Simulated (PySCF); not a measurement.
Cost against size for one kind of job: delta-SCF UKS SCAN, pcX-2 on the ionised atom, pcseg-1 elsewhere, spin-free X2C in PySCF. Hardware: an Arm Neoverse V1 with one thread, on a shared host. Times come from a shared host and carry two figures at best.

```
         species (SMILES)  atoms  electrons  basis functions  SCF cycles  core holes  wall time
                [NH2][Na]      4         20               69          42           2      2.1 s
             O=S(=O)(F)Cl      5         58              120         104           6       15 s
                CC[BH2-]N     13         34              132          63           4          ?
                 OB1OCCO1     11         46              140          71           4       22 s
              CC(C)[SiH3]     14         42              152          56           4       30 s
CC#[N]->[Ga]([F])([F])[F]     10         80              157          77           4          ?
```

Problem. Estimate the withheld figures.

Solution. `CC[BH2-]N`: 24 s; `CC#[N]->[Ga]([F])([F])[F]`: 32 s.

Problem. With all rows, how does the wall time grow with the number of basis functions N?

Solution. A straight line through log(time) against log(N) has slope 3.4 between N = 69 and 157, and the rows scatter about it by a factor of about 1.1 (standard error of the fit). This is a fit to these rows, whose iteration counts differ, not the method's formal scaling.
